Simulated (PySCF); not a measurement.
Positional isomers: silole cyano. Gas-phase values, no solvent. Strings in code marks are SMILES.

These are PySCF with B3LYP-D3(BJ)/def2-TZVP // B3LYP-D3(BJ)/def2-SVP values and carry that method's errors. All candidates: neutral, multiplicity 1. B3LYP has the VWN-RPA correlation part, as in Gaussian. Excitations are Tamm–Dancoff values on a coarser integration grid. The basis has no diffuse functions, so Rydberg states are missing or too high.

```yaml
brightest of the four lowest singlets (TDA): 5.52 eV
HOMO–LUMO gap: 4.52 eV
T1 excitation (TDA): 2.48 eV
```

**Question.** Identify which member has these values.
A) `N#CC1=C[SiH2]C=C1`
B) `N#CC1=CC=C[SiH2]1`
C) `N#C[SiH]1C=CC=C1`

**Answer.** A, `N#CC1=C[SiH2]C=C1`. The others give `N#CC1=CC=C[SiH2]1`: 4.24 eV, 4.31 eV, 2.34 eV; `N#C[SiH]1C=CC=C1`: 4.42 eV, 4.72 eV, 2.59 eV
